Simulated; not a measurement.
Species: the silver ion Ag3+. Configuration: [Kr] 4d8. Calculated with a radial shooting solver on a logarithmic mesh with Libxc functionals: Dirac Kohn-Sham, OLYP, spin-unpolarised, spherical densities, finite nucleus; open shells fill j = l - 1/2 first; Fermi nuclear charge, rms radius 4.5454 fm.

Spin-orbit splittings of the eigenvalues, e(l+1/2) - e(l-1/2), with zeta = 2 splitting/(2l+1) and mean radii in bohr:

| shell | occ. | splitting (eV) | zeta (eV) | <r> j=l-1/2 | <r> j=l+1/2 |
|---|---|---|---|---|---|
| 2p | 6 | 175.3 | 116.9 | 0.1141 | 0.1192 |
| 3p | 6 | 31.00 | 20.67 | 0.3597 | 0.3706 |
| 3d | 10 | 6.259 | 2.504 | 0.3431 | 0.3466 |
| 4p | 6 | 5.219 | 3.479 | 0.9659 | 0.9947 |
| 4d | 8 | 0.6753 | 0.2701 | 1.236 | 1.249 |

Timing: the run behind this took 0.14 s on one thread (processor not recorded).
